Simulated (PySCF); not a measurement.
Compound: C3H7N3OSi2.
SMILES: `[SiH3]Oc1nncnc1[SiH3]`

Method: TDDFT wB97X-D/def2-SVPD, vertical, gas phase, core orbitals frozen in the response (PySCF). One conformer (not necessarily the lowest) at the GFN2-xTB geometry, without solvent, vibrations or thermal averaging. Torsions of this conformer, `[SiH3:1][O:2][c:3]1[n:4][n:5][cH:6][n:7][c:8]1[SiH3:9]`: Si1–O2–C3–N4 0°.

| state | E (eV) | E (kJ/mol) | λ (nm) | f | symmetry | main configurations (H = HOMO, L = LUMO) |
| --- | --- | --- | --- | --- | --- | --- |
| S1 | 3.10 | 299 | 399.5 | 0.0053 | A″ | H→L (98%) |
| S2 | 4.36 | 420 | 284.6 | 0.0000 | – | H→L+1 (98%) |
| S3 | 5.04 | 486 | 246.1 | 0.121 | A′ | H-1→L (93%) |
| S4 | 5.40 | 521 | 229.7 | 0.0001 | – | H-2→L (94%) |
| S5 | 6.26 | 604 | 198.1 | 0.0001 | – | H-4→L (46%), H-5→L (27%), H-7→L (22%) |
| S6 | 6.32 | 610 | 196.2 | 0.143 | A′ | H-1→L+1 (86%) |
| S7 | 6.75 | 651 | 183.7 | 0.0007 | – | H-2→L+1 (94%) |
| S8 | 6.81 | 657 | 182.0 | 0.0076 | A′ | H→L+2 (72%), H→L+3 (11%) |

Triplets, Tamm–Dancoff:

| state | E (eV) | λ (nm) | main configurations (H = HOMO, L = LUMO) |
| --- | --- | --- | --- |
| T1 | 2.53 | 490.6 | H→L (96%) |
| T2 | 3.69 | 335.7 | H-1→L (95%) |
| T3 | 4.01 | 309.0 | H→L+1 (89%) |

The lowest singlet lies at 3.10 eV (399 nm, visible) and is weak; its leading configuration is HOMO→LUMO (98%). The most intense listed level is S6 at 6.32 eV (196 nm, f = 0.143), 3.22 eV above S1. Löwdin shares by element: HOMO nitrogen 71%, carbon 7% or more (atoms not listed hold the other 22%); LUMO nitrogen 58%, carbon 22% or more (atoms not listed hold the other 20%). Of the 8 states listed, 2 reach f = 0.01 and 3 stay under 0.0005. Weighted by f, the mean energy of these states is 5.71 eV. The oscillator strengths of these states sum to 0.278; summed over the whole spectrum of an exact calculation they would give the number of electrons, 82 (Thomas–Reiche–Kuhn). S1 lies in the visible range (380 to 750 nm), at 399 nm, f = 0.0053; light of that wavelength is violet, and its complementary colour is yellow-green; a Tamm–Dancoff triplet lies at 491 nm, without intensity as long as spin–orbit coupling is left out. Symmetry labels in Cs follow from the direction of the transition dipole and are given only for states with f of 0.002 or more. Singlets were solved by full linear response, triplets in the Tamm–Dancoff approximation.

Timing: the TDDFT wB97X-D/def2-SVPD run behind this (16 atoms in its input) took 2.2 min on one thread of Arm Neoverse N1, with a peak memory of 1.1 GiB. The host was shared with other jobs.
